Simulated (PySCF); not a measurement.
**Magnetic susceptibility: `C=C(C)C=C1CC=CC1`, C9H12**

Geometry (Å), atoms numbered from 1 in this order:
```xyz
21

C    -3.0505    0.0294   -0.9390
C    -1.9183    0.1478   -0.2417
C    -1.9532    0.6492    1.1714
C    -0.6585   -0.2168   -0.8696
C     0.5923   -0.1962   -0.4021
C     1.7665   -0.6327   -1.2494
C     2.9476   -0.4499   -0.3490
C     2.5951    0.0112    0.8379
C     1.1151    0.2211    0.9479
H    -4.0072    0.2856   -0.5167
H    -3.0600   -0.3275   -1.9550
H    -1.5540   -0.0967    1.8552
H    -1.3630    1.5572    1.2734
H    -2.9769    0.8701    1.4637
H    -0.7796   -0.5627   -1.8907
H     1.6630   -1.6740   -1.5699
H     1.8541   -0.0261   -2.1562
H     3.9472   -0.6811   -0.6749
H     3.2530    0.2273    1.6623
H     0.8845    1.2663    1.1705
H     0.6938   -0.3845    1.7547
```

Theory: PySCF, GIAO B97-2/pcSseg-1 magnetisability, non-relativistic, IEF-PCM dimethylsulfoxide. Geometry: GFN2-xTB.

(1) How diamagnetic is it, and how anisotropic?

(2) Split it along the inertial axes a, b, c into diamagnetic and paramagnetic parts about the centre of mass, with the quadrupole moment.

## Answers

(1) Isotropic -1269 × 10⁻³⁰ J/T², or -76.4 × 10⁻⁶ cm³/mol; principal values -1518, -1168, -1120 × 10⁻³⁰ J/T², anisotropy 376 × 10⁻³⁰ J/T² (root of half the summed squared differences of the principal values). The susceptibility is in cgs units.

(2) 
| axis | χ (10⁻⁶ cm³/mol) | diamagnetic (10⁻⁶ cm³/mol) | paramagnetic (10⁻⁶ cm³/mol) | summed x² of all electrons (Å²) | quadrupole Θ (D Å) |
| --- | --- | --- | --- | --- | --- |
| a | -69.8 | -438.3 | 368.5 | 311.0 | +0.40 |
| b | -67.9 | -1391.2 | 1323.3 | 86.4 | +6.03 |
| c | -91.4 | -1686.0 | 1594.6 | 16.9 | -6.43 |

Anisotropies 2χaa − χbb − χcc = +19.7 and 2χbb − χaa − χcc = +25.4 × 10⁻⁶ cm³/mol. Θ is traceless in Buckingham's convention.

Run time: the PySCF run behind this (21 atoms in its input) needed 46 s (wall time) on one thread of Arm Neoverse V1, with a peak memory of 1.1 GiB. The host was shared with other jobs, which can slow a run.
